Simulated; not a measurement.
The gradient vanishes at this geometry of ZrI3 (point group D3h).

```xyz
4

Zr    -0.0002     0.0003     0.0006
I     -2.1396    -1.6405    -0.2891
I     -0.0188     2.4645    -1.1309
I      2.1587    -0.8242     1.4192
```
Charge 0, spin multiplicity 2.

Problem. Minimum or saddle, according to B3LYP (VWN5)/def2-TZVP with def2 ECPs, unrestricted as run?

Solution. Minimum. Harmonic wavenumbers (cm⁻¹): 41, 41, 42, 152, 256, 256. No other multiplicity that converged ends lower. At this point <S²> = 0.75. Spin–orbit coupling is left out, which matters for heavy atoms.
